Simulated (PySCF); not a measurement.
Can point charges reproduce the dipole moment of `FC(F)C1C=CC=C1`?

Coordinates (GFN2-xTB, Å) and charges (e) from the PBE0/pcSseg-1 density (PySCF):

```csv
atom,x,y,z,Mulliken,IAO,Hirshfeld,ESP-fitted
F1,-2.473,-1.026,0.400,-0.3021,-0.3067,-0.1061,-0.1974
C2,-1.733,0.092,0.209,+0.5936,+0.4573,+0.1521,+0.2046
F3,-2.488,0.912,-0.561,-0.3021,-0.3067,-0.1061,-0.1967
C4,-0.415,-0.240,-0.481,-0.3289,-0.1624,-0.0494,+0.1119
C5,0.462,-1.127,0.355,-0.0918,-0.1676,-0.0520,-0.3398
C6,1.635,-0.519,0.563,-0.0666,-0.1577,-0.0504,-0.0986
C7,1.627,0.781,-0.082,-0.0668,-0.1577,-0.0504,-0.0793
C8,0.448,0.972,-0.685,-0.0919,-0.1676,-0.0519,-0.3591
H9,-1.594,0.578,1.186,+0.0932,+0.1448,+0.0451,+0.1404
H10,-0.658,-0.716,-1.438,+0.1784,+0.1819,+0.0582,+0.1487
H11,0.142,-2.091,0.702,+0.1011,+0.1626,+0.0503,+0.1833
H12,2.472,-0.908,1.114,+0.0913,+0.1587,+0.0550,+0.1484
H13,2.457,1.464,-0.063,+0.0914,+0.1586,+0.0550,+0.1444
H14,0.117,1.828,-1.242,+0.1013,+0.1626,+0.0504,+0.1892
```

Question: What dipole does each set of charges give (1 e·Å = 4.803 D), and what does the density give?

Answer: The full density gives (1.98, 0.25, 0.47) D, 2.05 D in size; dipole vectors point from the negative to the positive end.

```json
{"scheme": "Mulliken", "μx": "2.48", "μy": "0.55", "μz": "1.08", "size (D)": "2.76", "share of the full size (%)": "135", "angle to the full dipole (°)": "11"}
{"scheme": "IAO", "μx": "2.90", "μy": "0.48", "μz": "0.92", "size (D)": "3.08", "share of the full size (%)": "150", "angle to the full dipole (°)": "5"}
{"scheme": "Hirshfeld", "μx": "1.18", "μy": "0.17", "μz": "0.32", "size (D)": "1.23", "share of the full size (%)": "60", "angle to the full dipole (°)": "2"}
{"scheme": "ESP-fitted", "μx": "2.00", "μy": "0.25", "μz": "0.48", "size (D)": "2.07", "share of the full size (%)": "101", "angle to the full dipole (°)": "0"}
```

Question: Which set comes closest?

Answer: Length of the difference vector: ESP-fitted 0.03 D, Hirshfeld 0.82 D, Mulliken 0.85 D, IAO 1.05 D. Closest: ESP-fitted. ESP charges are fitted to the potential around the molecule, whose slowest-falling term is the dipole's. The schemes that divide the density aren't constrained to reproduce the dipole.

Question: What is left for the Hirshfeld atoms' own dipoles?

Answer: The Hirshfeld atoms' densities add up to the full density, so μ = Σ q r + Σ (atomic dipoles). The atomic dipoles sum to (1.98, 0.25, 0.47) − (1.18, 0.17, 0.32) = (0.80, 0.08, 0.15) D, 0.82 D in size.

Question: With the origin at the mean of the coordinates, (0.000, 0.000, -0.002) Å, which are the largest single terms, by size, of the ESP-fitted dipole along the direction of the full one?

Answer: F1 +2.30, F3 +2.29, H12 +1.81, H13 +1.76, C2 -1.59 D; all 14 atoms together +2.07 D. The single terms depend on the origin, their sum doesn't.

Question: Give the size of the full dipole in other units.

Answer: 2.05 D = 0.806 au = 0.426 e·Å = 6.83 × 10⁻³⁰ C·m.

The structure is a single GFN2-xTB conformer in the gas phase; no vibrational or solvent corrections.

Shape of the structure used: `[F:1][CH:2]([F:3])[CH:4]1[CH:5]=[CH:6][CH:7]=[CH:8]1`: F1–C2–C4–C5 -64°.

Time and hardware: the PBE0/pcSseg-1 NMR shielding run behind this (14 atoms in its input) needed 20 s of wall time on one thread (processor not recorded).
